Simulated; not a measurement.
Species: the platinum ion Pt2+. Configuration: [Xe] 4f14 5d8. Method: Dirac Kohn-Sham, BLYP, spin-unpolarised, spherical densities, finite nucleus; open shells are shared between the two j in proportion to 2j + 1; Fermi nuclear charge, rms radius 5.427 fm; computed with a radial shooting solver on a logarithmic mesh with Libxc functionals.

X-ray form factor f0, the Fourier transform of the density (f0(0) = 76):

sin(theta)/lambda (1/angstrom),f0 (electrons)
0.05,75.227
0.1,73.067
0.15,69.915
0.2,66.232
0.25,62.399
0.3,58.665
0.4,51.932
0.5,46.292
0.6,41.558
0.8,33.918
1,27.928
1.25,22.357
1.5,18.652
2,14.599

Time and hardware: the calculation behind this took 0.24 s of wall time on one thread of Intel Xeon Platinum 8259CL. The host was shared with other jobs, which can slow a run.
